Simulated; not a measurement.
The cluster YC₄⁺ (the lowest singlet isomer of a short search). Charge 1, multiplicity 1. Geometry B3LYP-D4/def2-SVP, basis def2-TZVP.

| atom | x (Å) | y (Å) | z (Å) |
| --- | --- | --- | --- |
| Y1 | -0.737 | -1.104 | -0.679 |
| C2 | -0.221 | 0.847 | 0.544 |
| C3 | 1.457 | -0.700 | -0.487 |
| C4 | 0.977 | 0.287 | 0.154 |
| C5 | -1.477 | 0.670 | 0.469 |

```csv
run,HOMO (eV),LUMO (eV)
A,-11.78,-8.22
B,-15.02,-5.71
C,-11.63,-8.57
D,-12.62,-7.71
E,-11.48,-8.62
F,-12.73,-7.41
```

In the def2 sets Y takes a core potential; there is no spin–orbit coupling. LC-ωPBE has ω = 0.4 bohr⁻¹. No other spin state of charge 1 was run. The structure comes from a short search, and lower isomers may exist.

The runs used BLYP, LC-ωPBE, PBE, PBE0, r2SCAN, r2SCAN0. Estimate which is which.

A r2SCAN (0 % exact exchange); B LC-ωPBE (range-separated); C PBE (0 % exact exchange); D PBE0 (25 % exact exchange); E BLYP (0 % exact exchange); F r2SCAN0 (25 % exact exchange). Exact exchange lowers occupied and raises empty levels; among semilocal functionals meta-GGAs tend to open the gap a little, and such runs are hard to tell apart. The gap grows from 2.86 eV (BLYP) to 9.31 eV (LC-ωPBE). The restricted singlet is unstable towards broken spin symmetry in Hartree–Fock (as tested in another run); at r2SCAN-D4/def2-TZVP, LC-ωPBE/def2-TZVP, PBE-D4/def2-TZVP, PBE0-D4/def2-TZVP and others this wasn't settled.

Cost: 6 timed runs behind this (inputs of 5 atoms) needed 2.2 to 3.6 s of wall time each (median 2.6 s), on 4 threads of Intel Xeon Platinum 8259CL. Of these: PBE-D4/def2-TZVP single point, 2.4 s; PBE0-D4/def2-TZVP single point, 2.6 s; LC-wPBE/def2-TZVP single point, 2.7 s; r2SCAN-D4/def2-TZVP single point, 3.6 s. Each time covers all that its run computed. The hosts were shared, so the times are rough. The program was a development build.
